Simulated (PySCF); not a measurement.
PySCF job for AlAsH4O2, SMILES [OH][Al]([OH])[AsH2], CAM-B3LYP/def2-TZVP. Geometry: PBE0-D3(BJ)/def2-SVP. The structure was generated by enumeration; whether it is a known compound was not checked. Other conformers were not sampled.

```python
import numpy as np
from pyscf import gto, scf, dft, lo
from pyscf.data import radii
from pyscf.prop.polarizability import rks as pol

mol = gto.M(
    atom='''
    Al   -1.03133719   -0.01368644    0.00000000
    As    1.37418173    0.06254551   -0.00000000
    H     1.42036395   -0.98851063    1.10472585
    H     1.42036395   -0.98851062   -1.10472585
    O    -1.82799692    0.00265581   -1.50231064
    H    -2.76669538    0.02422501   -1.68947793
    O    -1.82799692    0.00265581    1.50231064
    H    -2.76669538    0.02422500    1.68947793
    ''',
    basis='def2-TZVP',
    charge=0,
    spin=0,
    symmetry=True,
    max_memory=1600,
    verbose=4,
)
mf = dft.RKS(mol, xc='cam-b3lyp').density_fit(auxbasis='def2-universal-jkfit')
mf.grids.level = 3
mf.conv_tol = 1e-10
mf.max_cycle = 100
mf.kernel()
mf.analyze()

# [left out here: the lines that compute and print the populations, bond orders and multipoles]
```

It prints:

```
[...]
MO #85 (A' #53), energy= 1.18239488061138 occ= 0
MO #86 (A' #54), energy= 1.19183600912911 occ= 0
MO #87 (A" #33), energy= 1.2293025390377 occ= 0
MO #88 (A' #55), energy= 1.31479142459929 occ= 0
MO #89 (A" #34), energy= 1.32104480085853 occ= 0
MO #90 (A' #56), energy= 1.36363165816034 occ= 0
MO #91 (A" #35), energy= 1.38573506078573 occ= 0
MO #92 (A" #36), energy= 1.43546114845819 occ= 0
MO #93 (A' #57), energy= 1.46147586116273 occ= 0
MO #94 (A' #58), energy= 1.47825295717483 occ= 0
MO #95 (A' #59), energy= 1.5413725098331 occ= 0
MO #96 (A" #37), energy= 1.55110261083915 occ= 0
MO #97 (A' #60), energy= 1.58692757631957 occ= 0
MO #98 (A' #61), energy= 1.64134888056771 occ= 0
MO #99 (A" #38), energy= 1.67968338805442 occ= 0
MO #100 (A' #62), energy= 1.73849679787975 occ= 0
MO #101 (A' #63), energy= 1.80654702493209 occ= 0
MO #102 (A" #39), energy= 1.81055001186023 occ= 0
MO #103 (A" #40), energy= 1.86990176004493 occ= 0
MO #104 (A' #64), energy= 1.94572257677464 occ= 0
MO #105 (A" #41), energy= 1.95993414754752 occ= 0
MO #106 (A" #42), energy= 1.98412820536654 occ= 0
MO #107 (A' #65), energy= 2.01653759031831 occ= 0
MO #108 (A" #43), energy= 2.03492902240998 occ= 0
MO #109 (A' #66), energy= 2.04876217289773 occ= 0
MO #110 (A' #67), energy= 2.06631031696038 occ= 0
MO #111 (A" #44), energy= 2.13001576932533 occ= 0
MO #112 (A' #68), energy= 2.14599532593314 occ= 0
MO #113 (A" #45), energy= 2.20844918805597 occ= 0
MO #114 (A' #69), energy= 2.27365083691125 occ= 0
MO #115 (A" #46), energy= 2.30594364938797 occ= 0
MO #116 (A' #70), energy= 2.32099638514342 occ= 0
MO #117 (A' #71), energy= 2.35035625185198 occ= 0
MO #118 (A' #72), energy= 2.48074161612774 occ= 0
MO #119 (A" #47), energy= 2.480948260894 occ= 0
MO #120 (A' #73), energy= 2.52039109004963 occ= 0
MO #121 (A" #48), energy= 2.54543399667851 occ= 0
MO #122 (A" #49), energy= 2.59548732997342 occ= 0
MO #123 (A' #74), energy= 2.72860058663689 occ= 0
MO #124 (A' #75), energy= 2.74461380871456 occ= 0
MO #125 (A" #50), energy= 2.7647372622752 occ= 0
MO #126 (A' #76), energy= 2.77189664211892 occ= 0
MO #127 (A' #77), energy= 2.89428380241581 occ= 0
MO #128 (A" #51), energy= 2.9060631578858 occ= 0
MO #129 (A' #78), energy= 2.96830568899233 occ= 0
MO #130 (A" #52), energy= 3.03646368707579 occ= 0
MO #131 (A" #53), energy= 3.05957361288073 occ= 0
MO #132 (A' #79), energy= 3.17795515433244 occ= 0
MO #133 (A' #80), energy= 3.22305223528306 occ= 0
MO #134 (A' #81), energy= 3.36644917742451 occ= 0
MO #135 (A" #54), energy= 3.37219745470232 occ= 0
MO #136 (A' #82), energy= 3.47773279394745 occ= 0
MO #137 (A" #55), energy= 3.49013029253165 occ= 0
MO #138 (A" #56), energy= 3.59254647407771 occ= 0
MO #139 (A' #83), energy= 3.87587644449203 occ= 0
MO #140 (A" #57), energy= 3.89456860881751 occ= 0
MO #141 (A' #84), energy= 5.18855217565815 occ= 0
MO #142 (A" #58), energy= 5.19994579706099 occ= 0
MO #143 (A" #59), energy= 5.2064092931961 occ= 0
MO #144 (A' #85), energy= 5.20863620475792 occ= 0
MO #145 (A" #60), energy= 5.24555185176714 occ= 0
MO #146 (A' #86), energy= 5.24961834654164 occ= 0
MO #147 (A' #87), energy= 5.25536413223835 occ= 0
MO #148 (A" #61), energy= 5.28227757723895 occ= 0
MO #149 (A" #62), energy= 5.48579224290047 occ= 0
MO #150 (A' #88), energy= 5.52399529214301 occ= 0
MO #151 (A" #63), energy= 5.53672877937343 occ= 0
MO #152 (A' #89), energy= 5.54777196032216 occ= 0
MO #153 (A' #90), energy= 6.05688806411737 occ= 0
MO #154 (A' #91), energy= 6.31604176160153 occ= 0
MO #155 (A" #64), energy= 6.33223063315674 occ= 0
MO #156 (A" #65), energy= 6.4089044748384 occ= 0
MO #157 (A' #92), energy= 6.42800016716926 occ= 0
MO #158 (A' #93), energy= 6.56570487647389 occ= 0
MO #159 (A" #66), energy= 6.58804887248243 occ= 0
MO #160 (A" #67), energy= 6.59952662251376 occ= 0
MO #161 (A' #94), energy= 6.63735056434 occ= 0
MO #162 (A' #95), energy= 6.76206599209048 occ= 0
MO #163 (A" #68), energy= 6.82909728039443 occ= 0
MO #164 (A' #96), energy= 7.086439300486 occ= 0
MO #165 (A" #69), energy= 7.18116934218725 occ= 0
MO #166 (A' #97), energy= 7.87453829201504 occ= 0
MO #167 (A' #98), energy= 9.23946228441967 occ= 0
MO #168 (A' #99), energy= 9.66957038854195 occ= 0
MO #169 (A" #70), energy= 9.81525558077612 occ= 0
MO #170 (A" #71), energy= 43.4585279712039 occ= 0
MO #171 (A' #100), energy= 43.4896029623937 occ= 0
 ** Mulliken pop on meta-lowdin orthogonal AOs  **
 ** Mulliken pop  **
pop of  0 Al 1s           1.99997
pop of  0 Al 2s           1.99935
pop of  0 Al 3s           0.70305
pop of  0 Al 4s           0.00466
pop of  0 Al 5s           0.00025
pop of  0 Al 2px          1.99980
pop of  0 Al 2py          1.99973
pop of  0 Al 2pz          1.99981
pop of  0 Al 3px          0.51416
pop of  0 Al 3py          0.30504
pop of  0 Al 3pz          0.35713
pop of  0 Al 4px          0.00942
pop of  0 Al 4py          0.00136
pop of  0 Al 4pz          0.00842
pop of  0 Al 5px          0.00096
pop of  0 Al 5py          0.00015
pop of  0 Al 5pz          0.00032
pop of  0 Al 6px          0.00027
pop of  0 Al 6py          0.00011
pop of  0 Al 6pz          0.00089
pop of  0 Al 3dxy         0.00734
pop of  0 Al 3dyz         0.01569
pop of  0 Al 3dz^2        0.01141
pop of  0 Al 3dxz         0.00706
pop of  0 Al 3dx2-y2      0.00616
pop of  0 Al 4dxy         0.00027
pop of  0 Al 4dyz         0.00037
pop of  0 Al 4dz^2        0.00124
pop of  0 Al 4dxz         0.00267
pop of  0 Al 4dx2-y2      0.00043
pop of  0 Al 4f-3         0.00083
pop of  0 Al 4f-2         0.00063
pop of  0 Al 4f-1         0.00037
pop of  0 Al 4f+0         0.00125
pop of  0 Al 4f+1         0.00125
pop of  0 Al 4f+2         0.00047
pop of  0 Al 4f+3         0.00103
pop of  1 As 1s           1.99997
pop of  1 As 2s           1.99966
pop of  1 As 3s           1.99882
pop of  1 As 4s           1.60001
pop of  1 As 5s           0.00122
pop of  1 As 6s           0.00143
pop of  1 As 2px          1.99997
pop of  1 As 2py          1.99997
pop of  1 As 2pz          1.99997
pop of  1 As 3px          1.99978
pop of  1 As 3py          1.99978
pop of  1 As 3pz          1.99975
pop of  1 As 4px          1.34488
pop of  1 As 4py          1.26417
pop of  1 As 4pz          0.91752
pop of  1 As 5px          0.00372
pop of  1 As 5py          0.00418
pop of  1 As 5pz          0.00867
pop of  1 As 6px          0.00080
pop of  1 As 6py          0.00133
pop of  1 As 6pz          0.00312
pop of  1 As 3dxy         1.99970
pop of  1 As 3dyz         1.99949
pop of  1 As 3dz^2        1.99965
pop of  1 As 3dxz         1.99969
pop of  1 As 3dx2-y2      1.99963
pop of  1 As 4dxy         0.00369
pop of  1 As 4dyz         0.00836
pop of  1 As 4dz^2        0.00325
pop of  1 As 4dxz         0.00121
pop of  1 As 4dx2-y2      0.00874
pop of  1 As 5dxy         0.00051
pop of  1 As 5dyz         0.00061
pop of  1 As 5dz^2        0.00030
pop of  1 As 5dxz         0.00048
pop of  1 As 5dx2-y2      0.00026
pop of  1 As 6dxy         0.00001
pop of  1 As 6dyz         0.00004
pop of  1 As 6dz^2        0.00001
pop of  1 As 6dxz         0.00001
pop of  1 As 6dx2-y2      0.00004
pop of  1 As 4f-3         0.00008
pop of  1 As 4f-2         0.00003
pop of  1 As 4f-1         0.00068
pop of  1 As 4f+0         0.00002
pop of  1 As 4f+1         0.00024
pop of  1 As 4f+2         0.00002
pop of  1 As 4f+3         0.00027
pop of  2 H 1s            0.98422
pop of  2 H 2s            0.00309
pop of  2 H 3s            0.00080
pop of  2 H 2px           0.00031
pop of  2 H 2py           0.00176
pop of  2 H 2pz           0.00168
pop of  3 H 1s            0.98422
pop of  3 H 2s            0.00309
pop of  3 H 3s            0.00080
pop of  3 H 2px           0.00031
pop of  3 H 2py           0.00176
pop of  3 H 2pz           0.00168
pop of  4 O 1s            1.99995
pop of  4 O 2s            1.61541
pop of  4 O 3s            0.00256
pop of  4 O 4s            0.00068
pop of  4 O 5s            0.00010
pop of  4 O 2px           1.49136
pop of  4 O 2py           1.85321
pop of  4 O 2pz           1.79540
pop of  4 O 3px           0.00326
pop of  4 O 3py           0.00632
pop of  4 O 3pz           0.00543
pop of  4 O 4px           0.00031
pop of  4 O 4py           0.00014
pop of  4 O 4pz           0.00104
pop of  4 O 3dxy          0.00028
pop of  4 O 3dyz          0.00123
pop of  4 O 3dz^2         0.00278
pop of  4 O 3dxz          0.00158
pop of  4 O 3dx2-y2       0.00256
pop of  4 O 4dxy          0.00001
pop of  4 O 4dyz          0.00020
pop of  4 O 4dz^2         0.00032
pop of  4 O 4dxz          0.00029
pop of  4 O 4dx2-y2       0.00011
pop of  4 O 4f-3          0.00011
pop of  4 O 4f-2          0.00007
pop of  4 O 4f-1          0.00002
pop of  4 O 4f+0          0.00010
pop of  4 O 4f+1          0.00029
pop of  4 O 4f+2          0.00021
pop of  4 O 4f+3          0.00035
pop of  5 H 1s            0.63793
pop of  5 H 2s            0.00550
pop of  5 H 3s            0.00588
pop of  5 H 2px           0.00075
pop of  5 H 2py           0.00147
pop of  5 H 2pz           0.00138
pop of  6 O 1s            1.99995
pop of  6 O 2s            1.61541
pop of  6 O 3s            0.00256
pop of  6 O 4s            0.00068
pop of  6 O 5s            0.00010
pop of  6 O 2px           1.49136
pop of  6 O 2py           1.85321
pop of  6 O 2pz           1.79540
pop of  6 O 3px           0.00326
pop of  6 O 3py           0.00632
pop of  6 O 3pz           0.00543
pop of  6 O 4px           0.00031
pop of  6 O 4py           0.00014
pop of  6 O 4pz           0.00104
pop of  6 O 3dxy          0.00028
pop of  6 O 3dyz          0.00123
pop of  6 O 3dz^2         0.00278
pop of  6 O 3dxz          0.00158
pop of  6 O 3dx2-y2       0.00256
pop of  6 O 4dxy          0.00001
pop of  6 O 4dyz          0.00020
pop of  6 O 4dz^2         0.00032
pop of  6 O 4dxz          0.00029
pop of  6 O 4dx2-y2       0.00011
pop of  6 O 4f-3          0.00011
pop of  6 O 4f-2          0.00007
pop of  6 O 4f-1          0.00002
pop of  6 O 4f+0          0.00010
pop of  6 O 4f+1          0.00029
pop of  6 O 4f+2          0.00021
pop of  6 O 4f+3          0.00035
pop of  7 H 1s            0.63793
pop of  7 H 2s            0.00550
pop of  7 H 3s            0.00588
pop of  7 H 2px           0.00075
pop of  7 H 2py           0.00147
pop of  7 H 2pz           0.00138
 [note: PySCF takes these on meta-Lowdin orbitals]
 ** Mulliken atomic charges  **
charge of    0Al =      1.03669
charge of    1As =     -0.17578
charge of    2H =      0.00814
charge of    3H =      0.00814
charge of    4O =     -0.78568
charge of    5H =      0.34709
charge of    6O =     -0.78568
charge of    7H =      0.34709
Dipole moment(X, Y, Z, Debye): -2.63915, -0.24360,  0.00000
Mulliken charges [ 0.6029 -0.236   0.0555  0.0555 -0.5476  0.3087 -0.5476  0.3087] spin [0. 0. 0. 0. 0. 0. 0. 0.]
lowdin charges [-0.2831  0.1795  0.0107  0.0107 -0.1334  0.1745 -0.1334  0.1745] spin [0. 0. 0. 0. 0. 0. 0. 0.]
meta_lowdin charges [ 1.0367 -0.1758  0.0081  0.0081 -0.7857  0.3471 -0.7857  0.3471] spin [0. 0. 0. 0. 0. 0. 0. 0.]
IAO charges [ 1.1144 -0.1398 -0.0165 -0.0165 -0.8338  0.363  -0.8338  0.363 ] spin [0. 0. 0. 0. 0. 0. 0. 0.]
bond order Al1-As2: Mayer 1.082, Wiberg (Lowdin) 1.433
bond order Al1-H3: Mayer 0.023, Wiberg (Lowdin) 0.122
bond order As2-H3: Mayer 0.948, Wiberg (Lowdin) 0.937
bond order Al1-H4: Mayer 0.023, Wiberg (Lowdin) 0.122
bond order As2-H4: Mayer 0.948, Wiberg (Lowdin) 0.937
bond order Al1-O5: Mayer 1.179, Wiberg (Lowdin) 1.705
bond order Al1-H6: Mayer 0.027, Wiberg (Lowdin) 0.108
bond order O5-H6: Mayer 0.889, Wiberg (Lowdin) 1.028
bond order Al1-O7: Mayer 1.179, Wiberg (Lowdin) 1.705
bond order Al1-H8: Mayer 0.027, Wiberg (Lowdin) 0.108
bond order O7-H8: Mayer 0.889, Wiberg (Lowdin) 1.028
dipole / D [-2.6392 -0.2436  0.    ] traceless quadrupole (Buckingham) / D A [[10.7787 -1.645   0.    ]
 [-1.645  -1.6639 -0.    ]
 [ 0.     -0.     -9.1148]]
ESP charges [ 0.9347 -0.2053  0.0258  0.0258 -0.8095  0.419  -0.8095  0.419 ]
Isotropic polarizability 61.5377350591
Polarizability anisotropy 21.229332267
```

Self-consistency was reached.

Cost: around 60 core-seconds (rough).
